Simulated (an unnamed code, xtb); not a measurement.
Pulling on the C1–I2 bond in CH3I (SMILES CI) (multiplicity 1 held, fragments rigid). Energies count from the point at 2.156 Å.
Geometry at that point (charge 0, multiplicity 1):
```tsv
atom	x (Å)	y (Å)	z (Å)
C	-1.8269	-0.0363	-0.0411
I	0.3286	0.0065	0.0074
H	-2.1203	-0.8439	-0.7016
H	-2.1705	-0.2081	0.9724
H	-2.1618	0.9240	-0.4159
```

R- and RO- levels are restricted; in cc, def2 and unpolarised 6-31G sets they are followed outwards from rest. Unrestricted levels (U-) break spin symmetry where that is lower. Active spaces are followed from a long bond inwards. Levels need not reach the same state.

Correlated levels freeze the cores. Filled d and f shells under p-block atoms count as core.

Codes used: unnamed code (Gaussian orbitals); xtb for the GFN methods. Each number belongs to the level named beside it. In def2 rows elements past Kr take small-core potentials, without spin–orbit coupling. The GFN methods have no spin term and hold the electronic entropy of 300 K.

| level | energy at R = 6.901 Å (kJ/mol) |
|---|---|
| GFN2-xTB | 337.8 |
| R-PBE/def2-TZVPP | 384.4 |
| R-r2SCAN/def2-TZVPP | 412.1 |
| R-B3LYP/def2-TZVPP | 419.2 |
| U-MP2/def2-TZVPP | 294.9 |
| R-CCSD(T)/def2-TZVPP | 51.0 |
| U-CCSD(T)/def2-TZVPP | 281.6 |
| CASSCF(6,4)/def2-TZVPP | ? |
| FIC-MRCISD+Q on CASSCF(6,4)/def2-TZVPP | 277.3 |

The R-CCSD(T) value of 51.0 kJ/mol is a failure of the method, not the energy of the bond: on a closed-shell reference, CCSD(T) turns over as the bond breaks and here ends far too low.

Question: Some entries are withheld; supply them.

Answer: 
- CASSCF(6,4)/def2-TZVPP, energy at R = 6.901 Å (kJ/mol): 230.4

Doubts at one or more of the structures used: a restricted determinant that unrestricted orbitals would lower (R-PBE/def2-TZVPP, R-r2SCAN/def2-TZVPP, R-B3LYP/def2-TZVPP, R-CCSD(T)/def2-TZVPP); a spin-contaminated determinant (U-MP2/def2-TZVPP, U-CCSD(T)/def2-TZVPP); other coupled-cluster roots lie near (R-CCSD(T)/def2-TZVPP); T1 above 0.05 (R-CCSD(T)/def2-TZVPP); active orbitals that take no part (CASSCF(6,4)/def2-TZVPP, FIC-MRCISD+Q on CASSCF(6,4)/def2-TZVPP).

The unnamed code is a first-principles code.
